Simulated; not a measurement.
In(CNMe)H3 (C₂H₆InN). The state is a triplet with charge 0. Geometry r2SCAN-D4/def2-SVP, that of the neutral singlet; atoms count from 1.

| atom | x (Å) | y (Å) | z (Å) |
| --- | --- | --- | --- |
| In1 | -0.7961 | -2.5109 | -0.1343 |
| C2 | -0.0707 | -0.2268 | -0.0142 |
| N3 | 0.2805 | 0.8854 | 0.0474 |
| C4 | 0.7067 | 2.2289 | 0.1194 |
| H5 | 1.4220 | 2.4343 | -0.6901 |
| H6 | 1.1931 | 2.4117 | 1.0884 |
| H7 | -0.1596 | 2.8982 | 0.0164 |
| H8 | -1.8752 | -2.4539 | 1.2272 |
| H9 | 0.7694 | -3.2366 | 0.0742 |
| H10 | -1.4700 | -2.4304 | -1.7344 |

In the def2 sets In takes a core potential; there is no spin–orbit coupling. At PBE0-D4/def2-TZVP a singlet of charge 0 lies 5.72 eV below the triplet at the same geometry.

(1) Estimate the Mulliken populations from the PBE0/def2-TZVP orbitals of the program.

(2) Where does the spin sit?

(3) And the Mayer bond orders between heavy atoms (over 0.3)?

Results:

(1) 
```
atom  charge (e)  spin (α − β)
 In1        0.07          0.65
  C2       -0.29          0.26
  N3        0.01          0.15
  C4       -0.26         -0.02
  H5        0.14          0.05
  H6        0.16          0.00
  H7        0.16          0.01
  H8        0.12          0.67
  H9       -0.05          0.12
 H10       -0.05          0.12
```
Mulliken values depend strongly on the basis.

(2) Summed by element: In 0.65, C 0.24, N 0.15, H 0.97, of 2 unpaired in all. Largest on single atoms: H8 0.67, In1 0.65, C2 0.26.

(3) In1–C2 0.85 (2.40 Å); C2–N3 2.33 (1.17 Å); N3–C4 0.96 (1.41 Å).
